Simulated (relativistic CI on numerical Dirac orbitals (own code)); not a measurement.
**One change at a time: Lv LXXX**

Base calculation: Dirac-Coulomb-Breit CI, orbitals from a KLI potential per configuration, model QED, unscaled Slater integrals.

CI space (outside the closed core [Ar] 3d10): 4s2 4p6 4d, 4s2 4p6 4f, 4s2 4p5 4d2, 4s2 4p5 4d 4f, 4s 4p6 4d2, 4s 4p6 4d 4f, 4s2 4p6 5s, 4s2 4p6 5p, 4s2 4p5 4d 5s, 4s2 4p6 5d, 4s2 4p6 5f, 4s2 4p6 5g, 4s2 4p5 4d 5p, 4s 4p6 4f 5s, 4p6 4d2 4f, 4s2 4p6 6s, 4s2 4p5 4d 5d, 4p6 4d3, 4p5 4d4, 4p5 4d3 4f, 4p6 4d 4f2, 4p6 4f3, 4p5 4d2 4f2, 4p5 4d 4f3, 4p6 4f2 5s, 4s 4p6 4f2, 4s 4p5 4f3, 4s 4p6 4f 5p, 4s 4p5 4f2 5p, 4p6 4f2 5p. Double excitations out of closed p, d and f shells are left out; levels of such configurations are missing from the list, as are those of other unlisted configurations, and high levels can miss mixing partners. These lack a partner that the ground configuration has and come out too high: 4s2 4p5 4d 5s, 4s2 4p5 4d 5p, 4s2 4p5 4d 5d, 4s2 4p6 5d, 4s2 4p6 5f.

Variants: (1) QED terms removed. Shifts of the energy above 4s2 4p6 4d 2D_3/2, in eV, for the lowest level and the first level of each name with at least 55 % of one term (blank where a level changes its place among those of its configuration and J or its character, or is not in the variant):

| Level | Base | Δ(1) |
| --- | --- | --- |
| 4s2 4p6 4d 2D_3/2 | 0.000 | 0.000 |
| 4s2 4p6 4d 2D_5/2 | 194.916 | -0.322 |
| 4s2 4p5 4d2 4D°_1/2 | 322.908 | +2.238 |
| 4s2 4p5 4d2 4G°_9/2 | 511.661 | +1.931 |
| 4s2 4p5 4d2 2H°_11/2 | 520.202 | +1.932 |
| 4s2 4p5 4d2 2G°_9/2 | 535.405 | +1.931 |
| 4s2 4p5 4d2 2P°_1/2 | 569.067 | +1.937 |
| 4s2 4p6 4f 2F°_5/2 | 598.560 | +0.996 |
| 4s2 4p6 4f 2F°_7/2 | 632.413 | +0.127 |
| 4s2 4p5 4d2 4G°_11/2 | 705.528 | +1.620 |
| 4s2 4p5 4d 4f 4G_5/2 | 867.612 | +2.465 |
| 4s2 4p5 4d 4f 4D_1/2 | 886.993 | +2.465 |

At this charge energies of transitions that change n are usually good to better than 1 %, and those within a shell (Δn = 0) to a few per cent.

Ionisation energy from the two ground configurations alone: base 6504.9 eV.

LS names give the leading component of a level, which can be under half, so a name can repeat, a term be missing and a line seem to break the LS rules.

Of two timed runs behind this, the shorter took 13 s of wall time and the longer 15 s, on one thread of Arm Neoverse V2. The hosts were shared, so the times are rough.
